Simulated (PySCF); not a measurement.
## A ladder of Hamiltonians for Hs(104+) (hassium, charge +104)

Occupied: 1s1/2, 2s1/2. Hartree-Fock calculated with PySCF 2.14 in an even-tempered Gaussian basis (15 s from 40 bohr⁻², ratio 2.7; 14 p from 49 bohr⁻², ratio 2.7), Gaussian nucleus throughout. NR is non-relativistic, sf-X2C the spin-free one-electron X2C Hamiltonian, X2C adds the bare one-electron spin-orbit term, X2C-SNSO screens it by Boettger's factors, DC is four-component Dirac-Coulomb, and the Gaunt and Breit terms are added at first order (total energies over the DC spinors, levels after relaxing the spinors in that mean field). QED terms are absent. Levels marked empty are virtual spinors of this ion.

```
Hamiltonian  E (hartree)
         NR  -14408.3773
     sf-X2C  -17889.6215
        X2C  -17889.6215
   X2C-SNSO  -17889.6215
         DC  -17907.4037
   DC+Gaunt  -17880.0184
   DC+Breit  -17880.7075
```

```
   level (eV)         NR     sf-X2C        X2C   X2C-SNSO         DC   DC+Gaunt   DC+Breit
        1s1/2  -155680.4  -190786.3  -190786.3  -190786.3  -191198.5  -190549.7  -190558.7
        2s1/2   -38069.4   -49147.8   -49147.8   -49147.8   -49213.7   -49124.6   -49133.8
2p1/2 (empty)   -37452.5   -40924.3   -48372.5   -48160.5   -48264.8   -48108.2   -48123.8
2p3/2 (empty)   -37452.5   -40924.3   -38754.8   -38790.1   -38801.9   -38735.5   -38752.2
3s1/2 (empty)   -16554.9   -20271.6   -20271.6   -20271.6   -20289.4   -20265.5   -20269.3
```

How large are the two-electron picture-change error of X2C and the Breit correction in the total energy?

X2C-1e lies 17.7822 hartree above Dirac-Coulomb; Gaunt adds 27.3853 and the full Breit term 26.6962 hartree.

```tsv
interval (eV)	X2C	X2C-SNSO	DC	DC+Gaunt	DC+Breit
2p3/2 − 2p1/2	9618	9370	9463	9373	9372
```

Weight of the small component: 1s1/2 0.189, 2s1/2 0.0483, 2p1/2 0.0483, 2p3/2 0.0386, 3s1/2 0.0199.

Koopmans' value for the highest occupied level at DC+Breit: 49133.8 eV, against an ionisation energy of 49000 ± 600 eV (theoretical estimate listed by NIST; NIST Atomic Spectra Database, ionization energies); the former lacks relaxation, correlation, QED and recoil.

The whole ladder took 110 s of wall time on 1 thread of AMD EPYC 7R43 64-Core Processor (shared host), launched as `OMP_NUM_THREADS=1 python relrun2.py TASK.json OUT` (a driver that calls PySCF for each Hamiltonian).
